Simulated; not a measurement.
Trial structure: [C3]−, start arrangement: linear chain.

```xyz
3

C      0.0000     0.0000    -1.5723
C      0.0000     0.0000     0.0000
C      0.0000     0.0000     1.5723
```
Charge -1, spin multiplicity 2.

Level of theory: B3LYP (VWN5)-D3(BJ)/def2-TZVPD, unrestricted as run.

After 6 energy evaluations the energy has fallen by 64.5 kcal/mol and the network of the start is kept, and the end is a linear chain C–C–C. The end point (D∞h): minimum.

Final geometry:
Bonds (Å): C1–C2 1.301, C2–C3 1.301; angles (°): C1–C2–C3 180.0.

At the end point <S²> = 0.77. This linear structure has bending modes that are not degenerate, as happens for one component of a Π or Δ state; one real determinant describes such a state only in part. The multiplicity was held at 2; other spin states were not compared, and one may lie lower. Bonds are judged by distance (1.2 times the sum of covalent radii, 1.32 for bridging hydrogen, 1.5 where pieces are held stiffly; atoms across a flat four-ring of two O, N, S or halogen bridges, and doubly bridged s-block atoms, are not joined).
